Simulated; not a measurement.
Basis sets compared for trans-Cr(acnac)2 (C10H16CrN2O2). The state is a quintet with charge 0. Geometry PBE-D4/def2-SVP. The program on 2 threads of AMD EPYC 7R13 on a shared host and a share (18 GiB) of an NVIDIA H100 80GB HBM3; times are rough, and most runs start from earlier orbitals.

```tsv
atom	x (Å)	y (Å)	z (Å)
C1	0.4495	-1.0866	-2.7005
C2	0.5116	-2.3331	-3.5539
C3	0.6790	0.1736	-3.2781
C4	0.6465	1.4107	-2.5731
C5	0.9150	2.6887	-3.3390
C6	-0.4528	1.0869	2.7001
C7	-0.5159	2.3333	3.5536
C8	-0.6821	-0.1734	3.2775
C9	-0.6479	-1.4105	2.5725
C10	-0.9091	-2.6894	3.3397
Cr11	-0.0011	0.0004	-0.0002
N12	0.3895	1.4853	-1.2730
N13	-0.3906	-1.4848	1.2725
O14	0.1780	-1.2955	-1.4536
O15	-0.1805	1.2961	1.4534
H16	0.7420	-2.1184	-4.6137
H17	1.2806	-3.0229	-3.1475
H18	-0.4570	-2.8720	-3.4942
H19	0.9002	0.2090	-4.3532
H20	1.1225	2.5018	-4.4087
H21	1.7847	3.2251	-2.9045
H22	0.0429	3.3726	-3.2685
H23	0.3992	2.4438	-0.8998
H24	-0.7519	2.1188	4.6122
H25	0.4546	2.8694	3.4990
H26	-1.2808	3.0255	3.1437
H27	-0.9042	-0.2090	4.3524
H28	-1.1542	-2.5000	4.4009
H29	-0.0178	-3.3508	3.3027
H30	-1.7503	-3.2513	2.8822
H31	-0.3997	-2.4432	0.8990
```

Single mean-field runs in def2-TZVP are fitted with def2-universal-jkfit.

Binding counts from free atoms (C triplet, Cr septet, N quartet, O triplet, H doublet) in the same basis, without a counterpoise term.

| level | functions | energy (Eh) | HOMO (eV) | LUMO (eV) | binding per atom (eV) | wall time |
| --- | --- | --- | --- | --- | --- | --- |
| PBE-D4/def2-SVP | 307 | -1693.6739 | -3.35 | -2.14 | 4.72 | 5.5 s |
| PBE0-D4/def2-SVP | 307 | -1693.7372 | -4.94 | -1.07 | 4.60 | 6.5 s |

Task: Estimate the rows for PBE-D4/def2-TZVP (with forces), PBE0-D4/def2-TZVP.

Result: 
| level | functions | energy (Eh) | HOMO (eV) | LUMO (eV) | binding per atom (eV) | wall time |
| --- | --- | --- | --- | --- | --- | --- |
| PBE-D4/def2-TZVP (with forces) | 575 | -1694.5339 | -3.45 | -2.36 | 4.65 | 5.5 s |
| PBE0-D4/def2-TZVP | 575 | -1694.5846 | -5.00 | -1.28 | 4.53 | 5.5 s |
